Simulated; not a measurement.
Reaction (formal exchange of groups at a C–In bond): `C[CH2][In]([F])[CH2]C` + `C=CC(=O)OCC` → `C=CC(=O)OCCCC` + `C[CH2][InH][F]`

Computed with an electronic-structure code on PBE0-D4/def2-TZVP structures; ΔE is electronic, products minus reactants. CCSD(T)/CBS is the MP2 limit (def2-TZVPP, def2-QZVPP) plus CCSD(T) − MP2 in def2-TZVPP, frozen cores. Functionals use def2-TZVPP. B3LYP here is the variant with VWN-RPA as its local correlation; programs differ in this. Elements past krypton have def2 core potentials. For In outer-core shells are correlated without core-valence functions, which leaves a few kJ/mol of doubt a bond. Each species was taken in one conformer, which may not be the lowest.

`C[CH2][In]([F])[CH2]C`:

Cartesian coordinates in Å:
```
C 2.272 1.861 -0.710
C 1.607 0.652 -1.355
In 0.117 -0.241 -0.091
F 0.639 0.227 1.771
C -1.660 -1.437 0.079
C -2.396 -1.209 1.392
H 2.672 1.622 0.277
H 3.095 2.235 -1.328
H 1.568 2.686 -0.575
H 1.152 0.902 -2.317
H 2.339 -0.137 -1.556
H -2.298 -1.241 -0.786
H -1.331 -2.477 -0.012
H -1.740 -1.351 2.253
H -2.794 -0.194 1.463
H -3.241 -1.897 1.495
```

`C=CC(=O)OCC`:

```xyz
15

C    -0.165   -0.790    2.986
C     0.344   -0.048    2.013
C    -0.304    0.000    0.685
O    -1.302   -0.598    0.374
O     0.373    0.812   -0.139
C    -0.144    0.941   -1.469
C     0.346   -0.174   -2.361
H    -1.065   -1.370    2.813
H     0.296   -0.836    3.965
H     1.241    0.546    2.144
H    -1.234    0.958   -1.424
H     0.218    1.912   -1.811
H    -0.033   -1.137   -2.018
H    -0.007   -0.011   -3.382
H     1.437   -0.207   -2.377
```

`C=CC(=O)OCCCC`:

Cartesian coordinates in Å:
```
C -1.420 -0.171 -3.744
C -0.878 -0.660 -2.638
C 0.041 0.164 -1.822
O 0.373 1.294 -2.074
O 0.464 -0.524 -0.754
C 1.350 0.162 0.139
C 0.595 1.016 1.137
C -0.438 0.263 1.965
C 0.145 -0.843 2.830
H -2.095 -0.760 -4.354
H -1.193 0.842 -4.060
H -1.079 -1.665 -2.287
H 1.910 -0.632 0.632
H 2.037 0.776 -0.446
H 1.342 1.470 1.799
H 0.116 1.838 0.598
H -0.958 0.985 2.602
H -1.199 -0.155 1.299
H 0.927 -0.459 3.491
H 0.583 -1.642 2.227
H -0.625 -1.298 3.458
```

`C[CH2][InH][F]`:

Z-matrix (Å, degrees):
```
C
C 1 1.522
H 1 1.091 2 111.8
H 1 1.095 2 110.9 3 120.5
H 1 1.092 2 111.8 3 -119.6
In 2 2.144 1 112.9 3 55.0
H 2 1.093 1 111.9 3 177.4
H 2 1.095 1 111.2 3 -64.2
F 6 1.975 2 107.4 1 -16.2
H 6 1.707 2 143.5 1 164.6
```

Is it downhill or uphill in electronic energy at CCSD(T)/CBS, and by how much? (Best estimate.)

The program gave: Uphill: ΔE = +5.3 kcal/mol.

What do these levels give: PBE0-D4, B3LYP-D4, B2PLYP, B3LYP, SCS-MP2/def2-TZVPP, CCSD/CBS(def2)? (An estimate is asked.)

The program gave: PBE0-D4 3.8, B3LYP-D4 4.5, B2PLYP 5.5, B3LYP 5.7, SCS-MP2/def2-TZVPP 5.1, CCSD/CBS(def2) 4.9 kcal/mol.

Largest T1 diagnostic among the species: 0.014.

The D4 term adds −1.2 kcal/mol with B3LYP and −0.8 kcal/mol with PBE0; it sums over pairs of atoms, weighted by their polarisabilities, and B3LYP, whose exchange is more repulsive, gets the larger term. In def2-TZVPP, CCSD(T) changes the Hartree–Fock value by +2.4 kcal/mol (the triples alone add +0.4 kcal/mol) and MP2 changes it by +3.7 kcal/mol. From PBE to PBE0 (25 % exact exchange), in def2-TZVPP and without D4, ΔE moves by −1.3 kcal/mol.

Wall times of runs on species here (10 to 21 atoms): PBE0-D4/def2-TZVPP single point (4 runs), 2.4 to 7 s each on 2 to 5 threads, plus one NVIDIA H100 GPU for 3 of the runs; B3LYP-D4/def2-TZVPP single point (4 runs), 3.5 to 10 s each on 2 to 5 threads, plus one NVIDIA H100 GPU for 3 of the runs; MP2/def2-QZVPP single point (4 runs), 4.9 to 16 s each on 2 to 5 threads, plus one NVIDIA H100 GPU for 3 of the runs; CCSD(T)/def2-TZVPP single point (4 runs), 8.5 s to 5.8 min each on 2 to 5 threads, plus one NVIDIA H100 GPU for 3 of the runs; PBE0-D4/def2-TZVP relaxation (4 runs), 18 s to 1.7 min each on 2 to 5 threads, plus one NVIDIA H100 GPU for 3 of the runs; PBE0-D4/def2-TZVP vibrational analysis (2 runs), 2.1 to 3.5 min each on 2 to 4 threads, plus one NVIDIA H100 GPU for one of the runs. The processor was AMD EPYC 7R13 (where recorded). Some hosts and some GPUs were shared, so the times are rough. The program was a development build.
